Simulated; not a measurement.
Compare A (`C[Si@H]1C[C@H]1Cl`) with its isomer B (`CC1(Cl)C[SiH2]1`).

Isolated molecules relaxed with PBE0-D4/def2-TZVP; ΔE leaves out vibrations. CBS: MP2 limit from def2 TZ/QZ plus the TZ coupled-cluster correction, frozen cores. Functionals use def2-TZVPP. B3LYP here is the variant with VWN-RPA as its local correlation; programs differ in this.

Which isomer does CCSD(T)/CBS put lower? Give the gap. (An estimate is asked.)

The calculation gave: A, by 8.1 kcal/mol.

Give E(B) − E(A) in kcal/mol with PBE-D4, MP2/def2-TZVPP, B3LYP, r2SCAN-D4, B2PLYP, ωB97M-V, PBE0-D4. (Best estimate.)

The program gave: PBE-D4 8.6, MP2/def2-TZVPP 7.8, B3LYP 9.3, r2SCAN-D4 9.1, B2PLYP 8.7, ωB97M-V 9.1, PBE0-D4 8.9. None reverses the order clearly.

Largest T1 diagnostic: 0.011.

In def2-TZVPP, CCSD(T) changes the Hartree–Fock value by −1.2 kcal/mol (the triples alone add −0.3 kcal/mol) and MP2 changes it by −1.3 kcal/mol.

Wall times of runs on species here (12 atoms): PBE-D4/def2-TZVPP single point (2 runs), 2.5 to 3.6 s each; CCSD(T)/def2-TZVPP single point (2 runs), 2.1 to 3.3 min each. They ran on 4 threads of Arm Neoverse V1 or Intel Xeon Platinum 8488C. The hosts were shared, and the program was a development build.
